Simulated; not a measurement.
# A series of barriers

Four-centre ligand exchange: in every member these bonds form or tighten: C–H, O–Si; these break or loosen: C–Si, H–O. Only the spectator groups change.

Gas-phase electronic energies, without zero-point energy, by CCSD(T) at an estimated basis limit (MP2 extrapolated from triple and quadruple zeta, plus CCSD(T) − MP2 in triple zeta); the program, def2-TZVPP and QZVPP, frozen cores, on PBE0-D4/def2-TZVP structures. Extrapolation: Hartree–Fock as exp(−7.88 √X), correlation as X^−2.97. All energies, in kcal/mol, count from the separated reactants, without counterpoise correction; the start and end structures are the complexes reached by relaxing down from the saddle, and deeper ones may exist. Brackets give SMILES, or, where every atom is bracketed, only which atoms are joined. Steps whose reference was doubtful or whose search ended elsewhere are left out.

| reactants | products | start structure | saddle | end structure |
| --- | --- | --- | --- | --- |
| CH₆Si ([CH3][SiH3]) + H₂O | SiH₄O ([OH][SiH3]) + CH₄ | -2.03 | 48.41 | -22.26 |
| CH₅ClSi ([CH3][SiH2][Cl]) + H₂O | SiH₃ClO ([OH][SiH2][Cl]) + CH₄ | -3.25 | 45.39 | -24.79 |
| CH₆Si ([CH3][SiH3]) + SiH₄O ([OH][SiH3]) | Si₂H₆O ([SiH3][O][SiH3]) + CH₄ | -2.41 | 45.38 | -27.57 |
| C₂H₈Si (C[SiH2]C) + H₂O | CH₆OSi ([CH3][SiH2][OH]) + CH₄ | -2.49 | 48.60 | -23.97 |
| CH₆Si ([CH3][SiH3]) + CH₄O ([CH3][OH]) | CH₆OSi ([CH3][O][SiH3]) + CH₄ | -2.73 | ? | -23.65 |
| C₃H₁₅NSi₃ (C[Si](C)(C)N([SiH3])[SiH3]) + H₂O | C₂H₁₃NOSi₃ (C[Si](C)(O)N([SiH3])[SiH3]) + CH₄ | -2.28 | 47.38 | -28.17 |

Problem. Fit a straight line of the saddle against the end structure to the 5 complete rows, and use it to predict the missing value.

Solution. Means: x̄ = -25.35, ȳ = 47.03. Σ(x − x̄)(y − ȳ) = 8.188 and Σ(x − x̄)² = 24.65, so the slope is 0.332 (correlation 0.52, a loose relation). For x = -23.65: y = 47.03 + 0.332 × (-23.65 − (-25.35)) = 47.59 kcal/mol. The calculation gives 43.87 kcal/mol, so the line misses by 3.72 kcal/mol; against a spread of the fitted saddles of 3.22, the line is a poor guide here.

Above its own start structure that saddle lies 46.60 kcal/mol.

Problem. With the table complete, does the saddle's height follow the energy of the end structure?

Solution. Hardly: the correlation over these 6 members is only 0.17.

T1 diagnostic: at most 0.012.

For scale, one of the runs: CCSD(T)/def2-TZVPP, 519 basis functions, launched by `dft run in.yaml --threads 4 --pin off --events-out ev --progress --plain --max-ram 66560MiB --backend cuda --devices 0, --max-vram 37GiB`. Hardware: 4 CPU threads of an AMD EPYC 7R13 and a share of one NVIDIA H100, shared host. Wall time 57 s; peak host memory 2.7 GiB.
